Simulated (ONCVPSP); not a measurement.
## lanthanum: ONCV pseudisation with PBEsol, scalar-relativistic reference atom.

ONCVPSP 4.0.1 was run on this input:

```
# ATOM AND REFERENCE CONFIGURATION
# atsym  z   nc   nv     iexc    psfile
  La 57.00    9    4  -116133      upf
#
#   n    l    f
    1    0    2.00
    2    0    2.00
    2    1    6.00
    3    0    2.00
    3    1    6.00
    3    2   10.00
    4    0    2.00
    4    1    6.00
    4    2   10.00
    4    3    1.00
    5    0    2.00
    5    1    6.00
    6    0    2.00
#
# PSEUDOPOTENTIAL AND OPTIMIZATION
# lmax
    3
#
#   l,   rc,      ep,       ncon, nbas, qcut
    0    2.60    0.00    3    7    6.00
    1    3.00    0.00    4    7    5.60
    2    2.60    0.29    3    8    3.60
    3    2.00    0.00    4    9    8.50
#
# LOCAL POTENTIAL
# lloc, lpopt,  rc(5),   dvloc0
    4    5    1.30    1.00
#
# VANDERBILT-KLEINMAN-BYLANDER PROJECTORs
# l, nproj, debl
    0    2    0.80
    1    2    1.20
    2    2    3.20
    3    2    2.40
#
# MODEL CORE CHARGE
# icmod, fcfact, rcfact
    1    0.15    0.00
#
# LOG DERIVATIVE ANALYSIS
# epsh1, epsh2, depsh
   -3.00    5.00    0.02
#
# OUTPUT GRID
# rlmax, drl
    6.00    0.01
#
# TEST CONFIGURATIONS
# ncnf
    4
# nvcnf
#   n    l    f
    5
    4    3    0.00
    5    0    2.00
    5    1    6.00
    6    0    2.00
    5    2    1.00
#
    5
    4    3    0.00
    5    0    2.00
    5    1    6.00
    6    0    1.00
    5    2    1.00
#
    5
    4    3    0.00
    5    0    2.00
    5    1    6.00
    6    0    0.00
    5    2    1.00
#
    6
    4    3    0.00
    5    0    2.00
    5    1    6.00
    6    0    0.00
    5    2    1.00
    6    1    1.00
#
```

Command:

```bash
oncvpsp.x < La.dat > La.out
```

Output (shortened: citation, most of the input echo, consistency checks and plot data are left out):

```
ONCVPSP  (Optimized Norm-Conservinng Vanderbilt PSeudopotential)
scalar-relativistic version 4.0.1

LXC   Exchange
LXC     Perdew, Burke & Ernzerhof SOL (GGA)
LXC   Correlation
LXC     Perdew, Burke & Ernzerhof SOL (GGA)

sratom123: lschfb convergence ERROR n,l,iter=   4   3   4
```

The run stopped because the all-electron bound-state solver failed for one shell.

The run took about 0.06 s on one core of a shared server CPU.
